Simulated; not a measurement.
**What each rung costs, and what it gives**

Saddle point of C2H8OSi, singlet (C₂H₈OSi (C[SiH](C)O) → C₂H₆Si (C[Si]C) + H₂O (still joined by a long Si–O bond); bonds formed: O2–H3; bonds broken: Si1–H3; bonds weakened to dative contacts: Si1–O2), PBE0-D4/def2-TZVP structure:

| atom | x (Å) | y (Å) | z (Å) |
| --- | --- | --- | --- |
| Si1 | -0.7015 | 0.1926 | 0.2683 |
| O2 | -0.9428 | -1.6655 | -0.1872 |
| H3 | -1.8019 | -1.0319 | 0.4324 |
| C4 | 0.8971 | 0.1458 | 1.2631 |
| C5 | -0.2407 | 0.9229 | -1.3980 |
| H6 | -0.4948 | -2.2501 | 0.4390 |
| H7 | 1.2232 | 1.1648 | 1.4941 |
| H8 | 1.6961 | -0.3330 | 0.6848 |
| H9 | 0.7815 | -0.3801 | 2.2134 |
| H10 | 0.0310 | 1.9770 | -1.2853 |
| H11 | 0.6208 | 0.3928 | -1.8176 |
| H12 | -1.0678 | 0.8646 | -2.1070 |

Barriers are electronic and count from the start structure reached by relaxing down the imaginary mode.

Program: an electronic-structure code. Basis: as named in each row. Cores are frozen in the correlated methods. B3LYP uses VWN-RPA correlation. Extrapolation: Hartree–Fock as exp(−7.88 √X), correlation as X^−2.97.

Times are rough, for one single point on 4 threads of a shared host (Arm Neoverse V1).

The estimate by CCSD(T) at an estimated basis limit (MP2 extrapolated from triple and quadruple zeta, plus CCSD(T) − MP2 in triple zeta) is 354.1 kJ/mol.

| method | basis | time (s) | barrier (kJ/mol) | method less estimate |
| --- | --- | --- | --- | --- |
| HF | STO-3G | under 1 | 454.4 | 100.3 |
| PBE-D4 | STO-3G | under 1 | 278.6 | -75.5 |
| SPW92 | def2-SVP | under 1 | 279.6 | -74.5 |
| B3LYP-D4 | 6-31G | under 1 | 279.9 | -74.2 |
| PBE-D4 | def2-SVP | under 1 | 290.2 | -63.9 |
| PBE0-D4 | def2-SVP | under 1 | 324.2 | -29.9 |
| SPW92 | def2-TZVPP | 1 | 293.9 | -60.2 |
| PBE-D4 | def2-TZVPP | 2 | 303.9 | -50.2 |
| BLYP-D4 | def2-TZVPP | 2 | 316.1 | -38.0 |
| B3LYP-D4 | def2-TZVPP | 2 | 342.7 | -11.4 |
| BHLYP-D4 | def2-TZVPP | 2 | 380.3 | 26.2 |
| PBE0-D4 | def2-TZVPP | 3 | 337.1 | -17.0 |
| CAM-B3LYP-D4 | def2-TZVPP | 3 | 356.9 | 2.8 |
| wB97M-V | def2-SVP | 4 | 334.3 | -19.8 |
| CCSD(T) | def2-SVP | 4 | 344.0 | -10.1 |
| r2SCAN-D4 | def2-TZVPP | 4 | 335.0 | -19.1 |
| r2SCAN0-D4 | def2-TZVPP | 4 | 356.3 | 2.2 |
| B2PLYP | def2-TZVPP | 5 | 351.3 | -2.8 |
| RPA on PBE | def2-TZVPP | 5 | 343.9 | -10.2 |
| PBE-QIDH | def2-TZVPP | 6 | 361.0 | 6.9 |
| wB97X-V | def2-TZVPP | 7 | 359.2 | 5.1 |
| wB97M-V | def2-TZVPP | 8 | 348.9 | -5.2 |
| B97M-V | def2-TZVPP | 8 | 344.6 | -9.5 |
| MP2 | def2-QZVPP | 23 | 357.1 | 3.0 |
| CCSD(T) | def2-TZVPP | 120 | 354.3 | 0.2 |

All methods are single points on the PBE0-D4 structures.

T1 diagnostic: at most 0.014. The restricted Hartree–Fock reference is unstable towards an unrestricted one at one or more of these structures.

Losses and insertions of silylenes and their heavier kin drive the gas-phase chemistry of silicon and germanium vapour deposition.
